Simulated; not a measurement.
Compare A (`C[Si@H]1O[C@@H]1I`) with its isomer B (`IC1C[SiH2]O1`).

Program: an electronic-structure code. Geometries: PBE0-D4/def2-TZVP. ΔE: electronic, gas phase. CCSD(T)/CBS adds triple-zeta CCSD(T) − MP2 to the extrapolated MP2 energy (def2 sets, frozen cores). DFT in def2-TZVPP. B3LYP here is the variant with VWN-RPA as its local correlation; programs differ in this. def2 core potentials past Kr. For I outer-core shells are correlated without core-valence functions, which leaves a few kJ/mol of doubt a bond.

A:

```xyz
10

C    -0.720    0.102   -1.522
Si   -0.439   -0.167    0.284
O     0.807   -1.202    0.720
C     1.121    0.133    1.137
I     1.212    0.419    3.257
H    -1.317    1.003   -1.688
H    -1.267   -0.743   -1.949
H     0.229    0.204   -2.050
H    -1.669   -0.271    1.095
H     2.044    0.522    0.716
```

B:

Z-matrix (Å, degrees):
```
C
C 1 1.540
Si 1 2.262 2 55.2
I 1 2.185 2 112.7 3 116.2
O 1 1.405 2 103.1 3 -3.6
H 1 1.088 2 116.2 3 -125.5
H 2 1.091 1 112.2 3 115.5
H 2 1.086 1 115.3 3 -118.2
H 3 1.483 1 123.5 2 97.6
H 3 1.484 1 126.3 2 -94.6
```

Q: Which isomer does CCSD(T)/CBS put lower? Give the gap. (Best estimate.)

A: Computed: B, by 41.1 kJ/mol.

Q: Give E(B) − E(A) in kJ/mol with B2PLYP, CCSD/def2-TZVPP, r2SCAN-D4, HF/def2-TZVPP, B3LYP-D4, ωB97M-V, CCSD(T)/def2-TZVPP. (An estimate is asked.)

A: the program gave: B2PLYP -36.3, CCSD/def2-TZVPP -45.1, r2SCAN-D4 -31.7, HF/def2-TZVPP -55.6, B3LYP-D4 -37.4, ωB97M-V -39.6, CCSD(T)/def2-TZVPP -42.9. None reverses the order clearly.

Largest T1 diagnostic: 0.012.

The D4 term adds −4.7 kJ/mol with B3LYP and −2.3 kJ/mol with PBE0; it sums over pairs of atoms, weighted by their polarisabilities, and B3LYP, whose exchange is more repulsive, gets the larger term. From PBE to PBE0 (25 % exact exchange), in def2-TZVPP and without D4, E(B) − E(A) moves by −10.0 kJ/mol.

Wall times of runs on species here (10 atoms): PBE0-D4/def2-TZVPP single point (2 runs), 1.2 to 4 s each; r2SCAN-D4/def2-TZVPP single point (2 runs), 1.6 to 5.5 s each; B3LYP-D4/def2-TZVPP single point (2 runs), 1.9 to 6.5 s each; wB97M-V/def2-TZVPP single point (2 runs), 4.1 to 15 s each; PBE0-D4/def2-TZVP relaxation (2 runs), 14 to 65 s each; CCSD(T)/def2-TZVPP single point (2 runs), 74 s to 5.3 min each. They ran on 4 threads of AMD EPYC 9R45 or Arm Neoverse V2. The hosts were shared with other jobs. The program was a development build.
